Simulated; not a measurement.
As V, 29 electrons, occupied as [Ar] 3d10 4s1.

Method: non-relativistic Kohn-Sham, exchange-only B88, spin-polarised, spherical densities, point nucleus; open shells are filled with parallel spins first; computed with a radial shooting solver on a logarithmic mesh with Libxc functionals.

Energy parts (hartree):
| part | energy |
|---|---|
| total | -2230.58766 |
| kinetic | 2230.58766 |
| electron-nucleus | -5285.28698 |
| Hartree | 904.40880 |
| exchange | -80.29714 |

Orbitals (lengths in bohr, moments of r in powers of bohr; r(max) is where P^2 peaks):
1s up: occ. 1; eigenvalue (hartree) -426.0178; r(max) 0.03062; <r^4> 0.00002109; <1/r> 32.50
1s down: occ. 1; eigenvalue (hartree) -426.0142; r(max) 0.03062; <r^4> 0.00002109; <1/r> 32.50
2s up: occ. 1; eigenvalue (hartree) -54.98600; r(max) 0.1737; <r^4> 0.004362; <1/r> 7.162
2s down: occ. 1; eigenvalue (hartree) -54.98438; r(max) 0.1737; <r^4> 0.004362; <1/r> 7.162
2p up: occ. 3; eigenvalue (hartree) -49.37564; r(max) 0.1378; <r^4> 0.003055; <1/r> 7.138
2p down: occ. 3; eigenvalue (hartree) -49.37364; r(max) 0.1378; <r^4> 0.003055; <1/r> 7.138
3s up: occ. 1; eigenvalue (hartree) -8.53825; r(max) 0.5308; <r^4> 0.2924; <1/r> 2.329
3s down: occ. 1; eigenvalue (hartree) -8.53258; r(max) 0.5308; <r^4> 0.2904; <1/r> 2.331
3p up: occ. 3; eigenvalue (hartree) -6.64308; r(max) 0.5246; <r^4> 0.3520; <1/r> 2.211
3p down: occ. 3; eigenvalue (hartree) -6.63627; r(max) 0.5246; <r^4> 0.3478; <1/r> 2.214
3d up: occ. 5; eigenvalue (hartree) -3.31261; r(max) 0.4749; <r^4> 0.6949; <1/r> 1.925
3d down: occ. 5; eigenvalue (hartree) -3.30077; r(max) 0.4744; <r^4> 0.6606; <1/r> 1.934
4s up: occ. 1; eigenvalue (hartree) -2.07200; r(max) 1.525; <r^4> 15.82; <1/r> 0.7749
4s down: occ. 0; eigenvalue (hartree) -1.97747; r(max) 1.511; <r^4> 15.97; <1/r> 0.7799

The highest occupied level is 4s up at -56.382 eV. The density falls to 0.001 e/bohr^3 at r = 2.86 bohr. The electron density at the nucleus is 2.472e+04 e/bohr^3. Summed over all electrons, <r^2> = 12.70 bohr^2, which gives a Langevin (diamagnetic) susceptibility term of -10.1 x 10^-6 cm^3/mol. Spin moment in Bohr magnetons: 1. The spin density at the nucleus is 21.55 e/bohr^3 (1s 0.12, 2s 0.07, 3s -0.16, 4s 21.51), a Fermi contact field of 1.13e+03 T.

Timing: the run behind this took 0.24 s on one thread (processor not recorded).
